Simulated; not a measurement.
Values are calculated unless marked as measured or tabulated.
Rn40+, 46 electrons, occupied as [Kr] 4d10. Level of theory: non-relativistic Kohn-Sham, PBE, spin-polarised, spherical densities, point nucleus; relativity is left out, which matters for an element this heavy (a radial shooting solver on a logarithmic mesh with Libxc functionals).

Radial electron density D(r) = 4 pi r^2 rho(r):

r (bohr),D(r) (e/bohr)
0.0008358,3.482
0.0009424,4.347
0.001063,5.412
0.001198,6.722
0.001351,8.324
0.001535,10.42
0.001731,12.80
0.001952,15.67
0.0022,19.09
0.002481,23.13
0.002797,27.85
0.003154,33.30
0.003556,39.51
0.004009,46.48
0.004521,54.15
0.005097,62.39
0.005747,71.02
0.006479,79.75
0.007306,88.21
0.008237,95.97
0.009287,102.6
0.01056,107.8
0.0119,110.6
0.01342,111.3
0.01513,110.1
0.01706,107.6
0.01923,104.8
0.02169,102.9
0.02445,103.5
0.02757,107.5
0.03108,115.4
0.03505,126.6
0.03951,139.1
0.04455,150.4
0.05023,157.5
0.05664,158.6
0.06386,153.6
0.07258,144.5
0.08183,136.8
0.09226,133.9
0.104,136.9
0.1173,143.0
0.1322,145.8
0.1491,139.2
0.1681,121.3
0.1895,96.80
0.2137,75.03
0.241,64.00
0.2717,64.84
0.3063,70.87
0.3454,72.54
0.3894,64.31
0.4391,47.82
0.499,28.20
0.5626,13.89
0.6344,5.488
0.7153,1.704
0.8064,0.4052
0.9093,0.07162
1.025,0.009108
1.156,0.0008030

D(r) has 4 maxima, at r = 0.0132, 0.0544, 0.130, 0.334 bohr, and minima at 0.0226, 0.0923, 0.253 bohr, inside which lie 1.92, 11.66, 29.19 electrons.

The calculation behind this took 0.2 s of wall time on one thread (processor not recorded).
